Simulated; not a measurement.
Reactions of `SC[TeH]`.

Computed with an electronic-structure code on PBE0-D4/def2-TZVP structures; ΔE is electronic, products minus reactants. CCSD(T)/CBS is the MP2 limit (def2-TZVPP, def2-QZVPP) plus CCSD(T) − MP2 in def2-TZVPP, frozen cores. This one scheme is used for every species, atoms too. Open shells (•) are unrestricted, without spin–orbit coupling. Spin–orbit coupling would lower the free atoms: a little for C, S; strongly for Te. Elements past krypton have def2 core potentials. For Se, Te outer-core shells are correlated without core-valence functions, so the limit isn't a true one: a few kJ/mol of doubt a bond, and 10 to 20 or more in all where bonds break to atoms. Scalar relativity is left out up to krypton. Each species was taken in one conformer, which may not be the lowest.

(1) Order these by ΔE at CCSD(T)/CBS, lowest first. (Estimate.)
A. `SC[TeH]` + CH₃NH₂ → `CNC[TeH]` + H₂S
B. `SC[TeH]` + `[SiH3][SeH]` → `[SeH][SiH2][TeH]` + CH₃SH
C. `SC[TeH]` + propane → `CC(C)[TeH]` + CH₃SH
D. `SC[TeH]` + `N[SiH3]` → `[SiH3]NCS` + H₂Te
E. `SC[TeH]` + H₂ → H₂Te + CH₃SH
F. `SC[TeH]` → C• + 4 H• + S• + Te•

Largest T1 diagnostic: 0.011, for `[SiH3]NCS`.

## Answers

(1) B (-1.03 eV), E (-0.55 eV), C (-0.09 eV), A (+0.11 eV), D (+0.38 eV), F (+21.62 eV).

Wall times of runs on species here (2 to 12 atoms): PBE0-D4/def2-TZVPP single point (13 runs), 0.05 to 4 s each; PBE0-D4/def2-TZVP vibrational analysis (12 runs), 0.15 s to 3 min each. They ran on 2 to 4 threads of various Arm Neoverse and Intel Xeon processors (where recorded). Some hosts were shared, and the program was a development build.
